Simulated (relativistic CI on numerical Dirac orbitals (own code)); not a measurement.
Calculated levels, Hs CII

These numbers are calculated, not measured: Dirac-Coulomb-Breit CI, separate exchange-only KLI orbitals for each configuration, model QED (radiative potential, 1s self-energy scaled to tabulated hydrogen-like ionisation energies), unscaled Slater integrals (own radial code, finite nucleus).

Configurations in the expansion (outside the closed core 1s2): 2s²2p³, 2s2p⁴, 2p⁵, 2s²2p²3s, 2s²2p²3p, 2s²2p²3d, 2p⁴3s, 2p⁴3p, 2s2p³3s, 2p⁴3d, 2s2p³3p, 2s²2p²4s, 2s²2p²4p, 2s2p³3d, 2s²2p²4d, 2s²2p3s², 2s²2p²4f, 2s²2p3s3p, 2s²2p3s3d, 2s²2p²5s, 2s²2p3p², 2s²2p²5p, 2s²2p²5d, 2s²2p²5f, 2s²2p²5g, 2s²2p3p3d, 2s²2p3d², 2s2p²3s², 2s2p³4s, 2s2p³4p, 2s2p²3s3p, 2s2p³4d, 2s2p³4f, 2s2p²3s3d, 2s2p²3p², 2s2p²3p3d. Levels of other configurations are missing.

| No. | Configuration | Term | J | E (eV) | % | Next component (%) | jj configuration (%) |
| --- | --- | --- | --- | --- | --- | --- | --- |
| 41 | 2p²(1S)4f | ²F° | 5/2 | 28498.9 | 43 | 29 ⁴G° | 2p1/2^2 4f5/2 (100) |
| 42 | 2p²(1S)4f | ²F° | 7/2 | 28606.6 | 39 | 17 ²G° | 2p1/2^2 4f7/2 (100) |
| 43 | 2p⁵ | ²P° | 1/2 | 28933.9 | 100 |  | 2p1/2 2p3/2^4 (100) |
| 44 | 2p²(3P)3p | ⁴D° | 5/2 | 29922.7 | 50 | 36 ⁴P° | 2p1/2 2p3/2 3p3/2 (100) |
| 45 | 2p²(1D)3p | ²P° | 1/2 | 29926.9 | 38 | 29 ⁴P° | 2p1/2 2p3/2 3p3/2 (100) |
| 46 | 2p²(3P)3p | ²D° | 3/2 | 29929.7 | 52 | 33 ²P° | 2p1/2 2p3/2 3p3/2 (100) |
| 47 | 2p²(1D)3p | ²F° | 7/2 | 29929.9 | 66 | 34 ⁴D° | 2p1/2 2p3/2 3p3/2 (100) |
| 48 | 2p²(3P)3p | ⁴S° | 3/2 | 29978.2 | 36 | 29 ²D° | 2p1/2 2p3/2 3p3/2 (100) |
| 49 | 2p²(1D)3p | ²D° | 5/2 | 29982.7 | 68 | 14 ²F° | 2p1/2 2p3/2 3p3/2 (100) |
| 50 | 2p²(1D)3p | ²P° | 1/2 | 30029.7 | 88 | 8 ⁴D° | 2p1/2 2p3/2 3p3/2 (100) |
| 51 | 2p²(3P)3d | ⁴F | 5/2 | 30081.2 | 48 | 42 ²F | 2p1/2 2p3/2 3d3/2 (100) |
| 52 | 2p²(3P)3d | ⁴F | 3/2 | 30085.5 | 43 | 26 ²P | 2p1/2 2p3/2 3d3/2 (100) |
| 53 | 2p²(1D)3d | ²G | 7/2 | 30094.6 | 59 | 25 ²F | 2p1/2 2p3/2 3d3/2 (100) |
| 54 | 2p²(3P)3d | ⁴D | 1/2 | 30101.3 | 74 | 17 ²P | 2p1/2 2p3/2 3d3/2 (100) |
| 55 | 2p²(3P)3d | ²D | 5/2 | 30114.9 | 39 | 29 ²F | 2p1/2 2p3/2 3d3/2 (100) |
| 56 | 2p²(1D)3d | ²D | 3/2 | 30120.6 | 48 | 24 ²P | 2p1/2 2p3/2 3d3/2 (100) |
| 57 | 2p²(1D)3d | ²P | 1/2 | 30139.9 | 40 | 27 ⁴P | 2p1/2 2p3/2 3d3/2 (100) |
| 58 | 2s2p³(2P°)<3P°>3p | ⁴D | 7/2 | 30492.3 | 51 | 23 ⁶P | 2s 2p3/2 3p3/2 (99) |
| 59 | 2s2p³(2P°)<3P°>3p | ²P | 3/2 | 30515.2 | 33 | 28 ⁴P | 2s 2p3/2 3p3/2 (99) |
| 60 | 2s2p³(2P°)<3P°>3p | ⁴P | 5/2 | 30545.4 | 39 | 29 ²D | 2s 2p3/2 3p3/2 (99) |
| 61 | 2s2p³(2P°)<3P°>3p | ²P | 1/2 | 30557.9 | 42 | 25 ⁴P | 2s 2p3/2 3p3/2 (100) |
| 62 | 2p²(3P)3d | ⁴D | 7/2 | 30627.7 | 47 | 37 ⁴F | 2p1/2 2p3/2 3d5/2 (99) |
| 63 | 2p²(1D)3d | ²G | 9/2 | 30636.7 | 66 | 34 ⁴F | 2p1/2 2p3/2 3d5/2 (100) |
| 64 | 2p²(3P)3d | ²P | 3/2 | 30648.6 | 46 | 21 ⁴P | 2p1/2 2p3/2 3d5/2 (95) |
| 65 | 2p²(3P)3d | ²F | 5/2 | 30651.8 | 40 | 31 ²D | 2p1/2 2p3/2 3d5/2 (99) |
| 66 | 2s2p³(2P°)<3P°>3d | ⁴D° | 5/2 | 30653.4 | 29 | 18 ²D° | 2s 2p3/2 3d3/2 (100) |
| 67 | 2s2p³(2P°)<1P°>3p | ²D | 5/2 | 30658.5 | 22 | 19 2s²2p²3d ⁴P | 2s 2p3/2 3p3/2 (59) |
| 68 | 2s2p³(2P°)<3P°>3d | ²F° | 7/2 | 30662.5 | 29 | 21 ⁴F° | 2s 2p3/2 3d3/2 (100) |
| 69 | 2s2p³(2P°)<3P°>3d | ⁴D° | 3/2 | 30665.9 | 30 | 20 ⁶D° | 2s 2p3/2 3d3/2 (100) |
| 70 | 2p²(1D)3d | ²F | 7/2 | 30676.7 | 72 | 15 ⁴F | 2p1/2 2p3/2 3d5/2 (100) |
| 71 | 2s2p³(2P°)<3P°>3d | ⁴P° | 1/2 | 30680.2 | 46 | 22 ⁶D° | 2s 2p3/2 3d3/2 (100) |
| 72 | 2p²(1D)3d | ²D | 5/2 | 30681.1 | 26 | 24 ⁴P | 2p1/2 2p3/2 3d5/2 (60) |
| 73 | 2p²(3P)3d | ²P | 1/2 | 30689.3 | 30 | 22 ²S | 2p1/2 2p3/2 3d5/2 (56) |
| 74 | 2p²(3P)3d | ²D | 3/2 | 30695.0 | 41 | 13 2s2p³3p ²P | 2p1/2 2p3/2 3d5/2 (67) |
| 75 | 2s2p³(2P°)<1P°>3p | ²P | 3/2 | 30706.2 | 25 | 19 2s²2p²3d ²D | 2s 2p3/2 3p3/2 (63) |
| 76 | 2p²(3P)3d | ²P | 1/2 | 30721.1 | 24 | 20 2s2p³3p ⁴P | 2s 2p3/2 3p3/2 (56) |
| 77 | 2s2p³(2P°)<1P°>3d | ²D° | 3/2 | 30814.8 | 41 | 21 ⁴D° | 2s 2p3/2 3d3/2 (100) |
| 78 | 2s2p³(2P°)<1P°>3d | ²F° | 5/2 | 30818.3 | 38 | 21 ⁴G° | 2s 2p3/2 3d3/2 (100) |
| 79 | 2s2p³(4S°)<3S°>3d | ⁴D° | 1/2 | 30836.0 | 43 | 43 ²P° | 2s 2p3/2 3d3/2 (100) |
| 80 | 2p²(3P)5s | ⁴P | 1/2 | 31001.2 | 45 | 33 ²S | 2p1/2^2 5s (100) |
| 81 | 2p²(1S)5p | ²P° | 1/2 | 31038.9 | 48 | 37 ⁴D° | 2p1/2^2 5p1/2 (100) |
| 82 | 2s2p³(2P°)<3P°>3d | ⁴F° | 9/2 | 31187.5 | 52 | 23 ⁶D° | 2s 2p3/2 3d5/2 (100) |
| 83 | 2s2p³(2P°)<3P°>3d | ²D° | 5/2 | 31227.0 | 29 | 29 ⁴D° | 2s 2p3/2 3d5/2 (100) |
| 84 | 2s2p³(2P°)<3P°>3d | ⁴D° | 7/2 | 31231.5 | 41 | 27 ²F° | 2s 2p3/2 3d5/2 (100) |
| 85 | 2s2p³(2P°)<3P°>3d | ²D° | 3/2 | 31247.9 | 31 | 25 ²P° | 2s 2p3/2 3d5/2 (100) |
| 86 | 2s2p³(2P°)<3P°>3d | ²P° | 1/2 | 31278.5 | 51 | 31 ⁴D° | 2s 2p3/2 3d5/2 (100) |
| 87 | 2s2p³(2P°)<1P°>3d | ²F° | 7/2 | 31365.3 | 37 | 29 ⁴D° | 2s 2p3/2 3d5/2 (100) |
| 88 | 2s2p³(2P°)<1P°>3d | ²D° | 5/2 | 31389.4 | 42 | 20 ⁴D° | 2s 2p3/2 3d5/2 (100) |
| 89 | 2s2p³(2P°)<1P°>3d | ²P° | 3/2 | 31396.4 | 34 | 26 ²D° | 2s 2p3/2 3d5/2 (100) |
| 90 | 2p²(1S)5p | ²P° | 3/2 | 31591.8 | 37 | 19 ⁴D° | 2p1/2^2 5p3/2 (100) |
| 91 | 2p²(1S)5d | ²D | 3/2 | 31616.5 | 44 | 31 ⁴F | 2p1/2^2 5d3/2 (100) |
| 92 | 2p²(1S)5d | ²D | 5/2 | 31740.2 | 38 | 17 ⁴D | 2p1/2^2 5d5/2 (100) |
| 93 | 2p²(1S)5f | ²F° | 5/2 | 31751.2 | 43 | 29 ⁴G° | 2p1/2^2 5f5/2 (100) |
| 94 | 2p²(1S)5f | ²F° | 7/2 | 31806.9 | 38 | 17 ²G° | 2p1/2^2 5f7/2 (100) |
| 95 | 2p²(1S)5g | ²G | 7/2 | 31807.4 | 42 | 27 ⁴H | 2p1/2^2 5g7/2 (100) |
| 96 | 2p²(1S)5g | ²G | 9/2 | 31839.6 | 39 | 17 ⁴F | 2p1/2^2 5g9/2 (100) |
| 97 | 2p²(3P)4s | ⁴P | 3/2 | 36153.6 | 86 | 13 ²P | 2p1/2 2p3/2 4s (100) |
| 98 | 2p²(3P)4s | ²P | 1/2 | 36158.8 | 67 | 33 ⁴P | 2p1/2 2p3/2 4s (100) |
| 99 | 2p²(1D)4s | ²D | 5/2 | 36164.3 | 66 | 34 ⁴P | 2p1/2 2p3/2 4s (100) |
| 100 | 2p²(1D)4s | ²D | 3/2 | 36169.3 | 66 | 31 ²P | 2p1/2 2p3/2 4s (100) |
| 101 | 2p²(3P)4p | ⁴P° | 1/2 | 36226.9 | 50 | 28 ⁴D° | 2p1/2 2p3/2 4p1/2 (100) |
| 102 | 2p²(3P)4p | ⁴D° | 3/2 | 36229.8 | 55 | 22 ²D° | 2p1/2 2p3/2 4p1/2 (100) |
| 103 | 2p²(1D)4p | ²F° | 5/2 | 36236.7 | 51 | 30 ²D° | 2p1/2 2p3/2 4p1/2 (100) |
| 104 | 2p²(1D)4p | ²P° | 3/2 | 36272.9 | 44 | 26 ²D° | 2p1/2 2p3/2 4p1/2 (100) |
| 105 | 2p²(3P)3s | ⁴P | 5/2 | 36313.7 | 66 | 33 ²D | 2p3/2^2 3s (99) |
| 106 | 2p²(3P)3s | ²P | 3/2 | 36334.4 | 55 | 33 ²D | 2p3/2^2 3s (99) |
| 107 | 2p²(1S)3s | ²S | 1/2 | 36435.8 | 66 | 22 ⁴P | 2p3/2^2 3s (99) |
| 108 | 2p²(3P)3p | ²D° | 5/2 | 36532.9 | 37 | 25 ²F° | 2p3/2^2 3p1/2 (98) |
| 109 | 2p²(3P)3p | ⁴P° | 3/2 | 36535.3 | 28 | 25 ²P° | 2p3/2^2 3p1/2 (98) |
| 110 | 2p²(1S)3p | ²P° | 1/2 | 36647.7 | 73 | 18 ⁴D° | 2p3/2^2 3p1/2 (98) |

Energies count from the lowest computed level; ° marks odd parity. Percentages are summed over parent terms; the parents shown are those of the largest component, closed shells are left out there, and <> holds an intermediate term. Filled j subshells are mostly left out of the jj labels.

The mean weight of the leading LS term, summed over parents, in these 70 levels is 47 %, and that of the leading jj configuration (from the same eigenvectors) 96 %, so jj coupling describes them better and the LS labels are nominal.

At this charge energies of transitions that change n are usually good to better than 1 %, and those within a shell (Δn = 0) to a few per cent.

LS names give the leading component of a level, which can be under half, so a name can repeat, a term be missing and a line seem to break the LS rules.

Run time: the calculation behind this needed 2.4 s (wall time) on one thread (processor not recorded).
